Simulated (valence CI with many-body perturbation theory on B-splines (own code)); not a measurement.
# Level structure of Db LXXV

Level of theory: relativistic CI+MBPT: three valence electrons over a frozen Dirac-Fock core [Ar] 3d10, a basis of 11 s, 11 p, 9 d, 7 f, 5 g, 2 h, 1 i functions for each j, with the one-electron correlation potential Σ1, the two-electron term Σ2, the three-electron term Σ3, Breit, model QED; selected CI, second order for the rest (own B-spline code, finite nucleus).

The last digits are not significant, and no measured levels were compared; by estimate large intervals hold to a few tenths of a per cent, small ones and those within an open d or f shell to about a per cent.

Levels 46 to 71 of 71, with energies above the lowest level, (4s^2 4p1/2) J=1/2. "Leading %" is the weight of the configuration and term that name the level; weights of strongly mixed levels are sums over their largest components and can fall short. In the jj column 3d3/2^4 stands for four electrons in 3d with j = 3/2. Lifetimes count E1, E2, E3, M1 and M2 decay at the calculated energies, and are blank where another channel may lead or the interval is too uncertain; long ones can be off by a factor of two.

| No. | Configuration | Term | J | E (Ry) | Leading % | Second component | Lifetime | Leading jj |
| --- | --- | --- | --- | --- | --- | --- | --- | --- |
| 46 | 4s4p4d | ⁴F° | 9/2 | 137.73 | 100 |  | 501 ps | 4s 4p3/2 4d5/2 (100 %) |
| 47 | 4s4p4d | ²D° | 5/2 | 139.07 | 45 | 40 % 4s4p4d ⁴P° | 248 fs | 4s 4p3/2 4d5/2 (99 %) |
| 48 | 4s4p4d | ²F° | 7/2 | 139.66 | 52 | 37 % 4s4p4d ⁴D° | 306 fs | 4s 4p3/2 4d5/2 (98 %) |
| 49 | 4s4p4d | ²D° | 3/2 | 139.84 | 45 | 36 % 4s4p4d ²P° | 283 fs | 4s 4p3/2 4d5/2 (97 %) |
| 50 | 4s4p4d | ²F° | 7/2 | 140.60 | 64 | 27 % 4s4p4d ⁴D° | 62.5 fs | 4s 4p3/2 4d5/2 (100 %) |
| 51 | 4s4p4d | ²P° | 1/2 | 141.15 | 83 | 9 % 4s4p4d ⁴D° | 391 fs | 4s 4p3/2 4d5/2 (98 %) |
| 52 | 4s4p4d | ²P° | 3/2 | 141.61 | 73 | 10 % 4s4p4d ⁴P° | 59.7 fs | 4s 4p3/2 4d5/2 (99 %) |
| 53 | 4s4p4d | ²D° | 5/2 | 141.98 | 61 | 23 % 4s4p4d ²F° | 58.5 fs | 4s 4p3/2 4d5/2 (98 %) |
| 54 | 4p²4d | ²F | 5/2 | 143.36 | 48 | 40 % 4p²4d ⁴F | 111 fs | 4p1/2 4p3/2 4d3/2 (97 %) |
| 55 | 4p²4d | ⁴F | 3/2 | 143.66 | 42 | 25 % 4p²4d ⁴D | 80.6 fs | 4p1/2 4p3/2 4d3/2 (99 %) |
| 56 | 4p²4d | ⁴D | 1/2 | 143.70 | 81 | 16 % 4p²4d ²P | 79.7 fs | 4p1/2 4p3/2 4d3/2 (100 %) |
| 57 | 4p²4d | ²G | 7/2 | 144.18 | 56 | 25 % 4p²4d ²F | 82.5 fs | 4p1/2 4p3/2 4d3/2 (98 %) |
| 58 | 4p²4d | ²D | 3/2 | 145.72 | 41 | 27 % 4p²4d ²P | 33.6 fs | 4p1/2 4p3/2 4d3/2 (96 %) |
| 59 | 4p²4d | ²D | 5/2 | 145.83 | 36 | 17 % 4p²4d ²F | 35.9 fs | 4p1/2 4p3/2 4d3/2 (95 %) |
| 60 | 4p²4d | ²P | 1/2 | 145.93 | 38 | 34 % 4p²4d ⁴P | 38.5 fs | 4p1/2 4p3/2 4d3/2 (95 %) |
| 61 | 4s4d² | ⁴F | 3/2 | 150.19 | 73 | 22 % 4s4d² ²D | 30.6 fs | 4s 4d3/2^2 (96 %) |
| 62 | 4s4d² | ⁴F | 5/2 | 151.01 | 38 | 26 % 4s4d² ²D | 26.8 fs | 4s 4d3/2^2 (93 %) |
| 63 | 4s4d² | ⁴P | 1/2 | 151.82 | 49 | 33 % 4s4d² ²S | 28.2 fs | 4s 4d3/2^2 (94 %) |
| 64 | 4p²4d | ⁴D | 7/2 | 152.82 | 49 | 34 % 4p²4d ⁴F | 86.2 fs | 4p1/2 4p3/2 4d5/2 (99 %) |
| 65 | 4p²4d | ²G | 9/2 | 153.18 | 63 | 32 % 4p²4d ⁴F | 135 fs | 4p1/2 4p3/2 4d5/2 (94 %) |
| 66 | 4p²4d | ²P | 3/2 | 153.59 | 50 | 22 % 4p²4d ⁴P | 89.2 fs | 4p1/2 4p3/2 4d5/2 (98 %) |
| 67 | 4p²4d | ²D | 5/2 | 153.75 | 39 | 27 % 4p²4d ²F | 93.3 fs | 4p1/2 4p3/2 4d5/2 (96 %) |
| 68 | 4p²4d | ⁴P | 5/2 | 154.80 | 44 | 28 % 4p²4d ²D | 77.1 fs | 4p1/2 4p3/2 4d5/2 (97 %) |
| 69 | 4p²4d | ²F | 7/2 | 154.85 | 63 | 18 % 4p²4d ⁴F | 100 fs | 4p1/2 4p3/2 4d5/2 (93 %) |
| 70 | 4p²4d | ²D | 3/2 | 155.31 | 59 | 18 % 4p²4d ²P | 86.2 fs | 4p1/2 4p3/2 4d5/2 (96 %) |
| 71 | 4p²4d | ²P | 1/2 | 155.33 | 52 | 38 % 4p²4d ²S | 108 fs | 4p1/2 4p3/2 4d5/2 (95 %) |

The run behind this took 94 s of wall time on one thread of Arm Neoverse V2. The host was shared, so the time is rough.
